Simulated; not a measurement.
Reactions of C$_{2}$H$_{7}$BZn, SMILES `C[B](C)[ZnH]`.

Program: an electronic-structure code. Geometries: PBE0-D4/def2-TZVP. ΔE: electronic, gas phase. CBS: MP2 limit from def2 TZ/QZ plus the TZ coupled-cluster correction, frozen cores. This one scheme is used for every species, atoms too. DFT in def2-TZVPP. Open shells (•) are unrestricted, without spin–orbit coupling. Spin–orbit coupling would lower the free atoms: a little for B, C. def2 core potentials past Kr. Bonds to As, Mo, Zn are less sure, by a few kJ/mol each and by 10 to 20 or more in all where they break to atoms, as the def2 sets lack core-valence functions. Scalar relativity is left out up to krypton. Each species was taken in one conformer, which may not be the lowest.

| reaction | B2PLYP (kcal/mol) | ωB97X-V (kcal/mol) | CCSD(T)/CBS(def2) (kcal/mol) |
| --- | --- | --- | --- |
| `C[B](C)[ZnH]` → B• + 2 C• + 7 H• + Zn (atom) | 872.5 | 885.1 | 877.3 |
| `C[B](C)[ZnH]` + NH₃ → `CB(C)N` + `[ZnH2]` | -40.4 | -40.2 | -38.7 |
| `C[B](C)[ZnH]` + CH₃NH₂ → `C[NH][ZnH]` + `CBC` | -12.3 | -11.5 | -11.4 |
| `C[B](C)[ZnH]` + `[NH]=[Mo](=[NH])([NH2])[OH]` → `C[O][Mo](=[NH])(=[NH])[NH2]` + `C[BH][ZnH]` | 21.9 | 21.9 | 23.2 |
| `C[B](C)[ZnH]` + `O=CO` → `CB(C)OC=O` + `[ZnH2]` | -34.5 | -34.9 | -33.8 |
| `C[B](C)[ZnH]` + `C[AsH]C` → `C[As](C)C` + `C[BH][ZnH]` | 6.1 | 5.8 | 5.6 |
| `C[B](C)[ZnH]` + `FC1NCO1` → `CN1COC1F` + `C[BH][ZnH]` | 15.2 | 14.3 | 15.3 |
| `C[B](C)[ZnH]` → `[CH2]` (triplet) + `C[BH][ZnH]` | 113.0 | 117.3 | 115.3 |
| `C[B](C)[ZnH]` + `NCF` → `FC[NH][ZnH]` + `CBC` | -13.9 | -13.2 | -13.2 |
| `C[B](C)[ZnH]` + CH₃SH → `CSB(C)C` + `[ZnH2]` | -30.7 | -31.3 | -30.8 |

Largest T1 diagnostic: 0.022, for `[NH]=[Mo](=[NH])([NH2])[OH]`.

Wall-clock times of runs on species here (3 to 14 atoms): PBE0-D4/def2-TZVPP single point (21 runs), 0.35 to 4.1 s each on 2 to 4 threads, plus one NVIDIA H100 GPU for one of the runs; PBE0-D4/def2-TZVP vibrational analysis (18 runs), 1.9 s to 5.2 min each on 2 to 4 threads. They ran on various AMD EPYC, Arm Neoverse and Intel Xeon processors (where recorded). Some hosts and some GPUs were shared, so the times are rough. The program was a development build.
